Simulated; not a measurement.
All-electron atom: the nobelium ion No33+ in [Xe] 4f14 5d1 (the NIST ground configuration). Calculated with a radial shooting solver on a logarithmic mesh with Libxc functionals: scalar-relativistic Kohn-Sham, LDA (Slater exchange, VWN5 correlation), spin-polarised, spherical densities, finite nucleus; open shells are filled with parallel spins first (spin-orbit coupling, left out, can overturn this in heavy ions); Fermi nuclear charge, rms radius 5.9 fm (estimated from 0.836 A^(1/3) + 0.57 fm).

X-ray form factor f0, the Fourier transform of the density (f0(0) = 69):

sin(theta)/lambda (1/angstrom),f0 (electrons)
0.05,68.878
0.1,68.514
0.15,67.914
0.2,67.093
0.25,66.063
0.3,64.847
0.4,61.939
0.5,58.565
0.6,54.923
0.8,47.528
1,40.770
1.25,33.786
1.5,28.326
2,20.689

Cost: the run behind this took 0.26 s of wall time on one thread (processor not recorded).
